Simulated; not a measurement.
Reactions of `BOC(=C)[SiH3]`.

Computed with an electronic-structure code on PBE0-D4/def2-TZVP structures; ΔE is electronic, products minus reactants. CCSD(T)/CBS adds triple-zeta CCSD(T) − MP2 to the extrapolated MP2 energy (def2 sets, frozen cores). This one scheme is used for every species. DFT in def2-TZVPP. Each species was taken in one conformer, which may not be the lowest.

```
                                                         reaction  r2SCAN-D4 (kJ/mol)  ωB97X-V (kJ/mol)  PBE0-D4 (kJ/mol)  CCSD(T)/CBS(def2) (kJ/mol)
                                 `BOC(=C)[SiH3]` → `CC1[SiH2]B1O`                 -16                -3               -25                          -1
                               `BOC(=C)[SiH3]` → `CC1([SiH3])BO1`                  16                17                16                          26
        `BOC(=C)[SiH3]` + `CC(O)=S` → `BCC(O)=S` + `C=C(O)[SiH3]`                 160               162               158                         163
`BOC(=C)[SiH3]` + `C=CN[SiH3]` → `BN([SiH3])C=C` + `C=C(O)[SiH3]`                   8                10                 6                           5
                                `BOC(=C)[SiH3]` → `B[SiH2]/C=C/O`                 126               149               122                         153
                                 `BOC(=C)[SiH3]` → `COB1C[SiH2]1`                  24                33                18                          41
            `BOC(=C)[SiH3]` + `CC(F)S` → `CC(F)S[SiH3]` + `BOC=C`                 -61               -59               -61                         -59
        `BOC(=C)[SiH3]` + `C=C(N)O` → `BOC(=C)N` + `C=C(O)[SiH3]`                  15                19                16                          17
                             `BOC(=C)[SiH3]` → `BOC=C` + `[SiH2]`                 247               237               238                         228
 `BOC(=C)[SiH3]` + `[NH2][AlH2]` → `C=C([SiH3])[NH][AlH2]` + `BO`                 -25               -23               -29                         -24
```

Largest T1 diagnostic: 0.017, for `CC(O)=S`.

Wall times of runs on species here (3 to 13 atoms): PBE0-D4/def2-TZVPP single point (19 runs), 0.25 to 7 s each on 2 to 4 threads, plus one NVIDIA H100 GPU for one of the runs; CCSD(T)/def2-TZVPP single point (19 runs), 0.35 s to 4.6 min each on 2 to 4 threads, plus one NVIDIA H100 GPU for 2 of the runs. They ran on various AMD EPYC, Arm Neoverse and Intel Xeon processors (where recorded). Some hosts and some GPUs were shared, and the program was a development build.
